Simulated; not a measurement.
Program: an electronic-structure code.

The input (input.yaml):

```yaml
crystal:
  lattice:
    - [5.105311, 0.0, 0.0]
    - [0.0, 5.105311, 0.0]
    - [0.0, 0.0, 17.415]
  atoms:
    - { symbol: Cu, position: [0.25, 0.25, 0.0574218] }
    - { symbol: Cu, position: [0.75, 0.25, 0.0574218] }
    - { symbol: Cu, position: [0.25, 0.75, 0.0574218] }
    - { symbol: Cu, position: [0.75, 0.75, 0.0574218] }
    - { symbol: Cu, position: [0.00274605, 0.00288218, 0.15486473] }
    - { symbol: Cu, position: [0.497088, 0.00289059, 0.15486117] }
    - { symbol: Cu, position: [0.00274952, 0.49723321, 0.15486865] }
    - { symbol: Cu, position: [0.49708979, 0.49722564, 0.15486492] }
    - { symbol: Cu, position: [0.24975612, 0.25016744, 0.26009091] }
    - { symbol: Cu, position: [0.74978635, 0.25013558, 0.2575345] }
    - { symbol: Cu, position: [0.24981591, 0.75016321, 0.25753703] }
    - { symbol: Cu, position: [0.74978994, 0.7501583, 0.24989939] }
    - { symbol: Cu, position: [-0.00177682, -0.00135883, 0.35698313] }
    - { symbol: Cu, position: [0.50126703, -0.00134062, 0.35699475] }
    - { symbol: Cu, position: [-0.00176924, 0.50172678, 0.35698206] }
    - { symbol: Cu, position: [0.50131888, 0.50169649, 0.35697673] }
    - { symbol: "N", position: [0.7496088, 0.75031813, 0.41644732] }
    - { symbol: O, position: [0.74952286, 0.75024684, 0.48692966] }
basis:
  ecutwfc: 420.0
kpoints:
  mp_grid: { grid: [3, 3, 1] }
hamiltonian:
  xc: pbesol
scf:
  occupations: { method: gaussian, width: 0.1 }
  lower_state_search: "off"
  max_iter: 85
neb:
  images: 5
  f_tol: 0.05
  initial_path: idpp
  max_iterations: 8
  constraints: [{ sites: [0, 1, 2, 3] }]
  final_atoms:
    - { symbol: Cu, position: [0.25, 0.25, 0.05742176] }
    - { symbol: Cu, position: [0.74999999, 0.25, 0.05742176] }
    - { symbol: Cu, position: [0.25, 0.74999999, 0.05742176] }
    - { symbol: Cu, position: [0.74999999, 0.74999999, 0.05742176] }
    - { symbol: Cu, position: [0.00252033, -0.0023346, 0.15498602] }
    - { symbol: Cu, position: [0.49742624, -0.00232405, 0.15498369] }
    - { symbol: Cu, position: [0.00251533, 0.5023733, 0.15498465] }
    - { symbol: Cu, position: [0.49743161, 0.50236213, 0.15498055] }
    - { symbol: Cu, position: [0.24994406, 0.25004824, 0.25770202] }
    - { symbol: Cu, position: [0.74994171, 0.25003932, 0.25192441] }
    - { symbol: Cu, position: [0.24989971, 0.7500452, 0.26225253] }
    - { symbol: Cu, position: [0.74988806, 0.7500375, 0.25557941] }
    - { symbol: Cu, position: [0.00684919, 0.01364206, 0.36351486] }
    - { symbol: Cu, position: [0.4929232, 0.01361493, 0.36352212] }
    - { symbol: Cu, position: [0.00684963, 0.48649028, 0.36351131] }
    - { symbol: Cu, position: [0.49293501, 0.48650553, 0.36351707] }
    - { symbol: "N", position: [0.74989902, 0.75006785, 0.36761221] }
    - { symbol: O, position: [0.74985838, 0.25005888, 0.41537608] }
  order_check: true
  n_images: 5
```

Command:

```bash
$ dft run input.yaml --threads 4 --pin off --max-ram 10240MiB --backend cpu --events-out ev --progress --plain --runs-dir out
```

Question: What does the program answer?

Answer: The program refused the input.

```
Error: YAML parse error: error: line 61 column 3: unknown field `n_images`, expected one of images, spring, climbing, order_check, relax_end_points, f_tol, exx_force_gate, max_iterations, max_displacement, density_extrapolation, optimiser, initial_path, freeze_fraction, magnetization_jump, magnetization_bend, levels_near_fermi, parallel_images, constraints, final_atoms
  --> <input>:61:3
   |
59 |     - { symbol: O, position: [0.74985838, 0.25005888, 0.41537608] }
60 |   order_check: true
61 |   n_images: 5
   |   ^ unknown field `n_images`, expected one of images, spring, climbing, order_check, relax_end_points, f_tol, exx_force_gate, max_iterations, max_displacement, density_extrapolation, optimiser, initial_path, freeze_fraction, magnetization_jump, magnetization_bend, levels_near_fermi, parallel_images, constraints, final_atoms
62 | checkpoint: { write: ck, compress: false, write_wavefunctions: fals…
```

The PBEsol path search behind this (18 atoms in its input) lasted 0.02 s of wall time on 4 threads of AMD EPYC 9R45 (Zen 5). The host was shared, so the time is rough. The program was a development build.
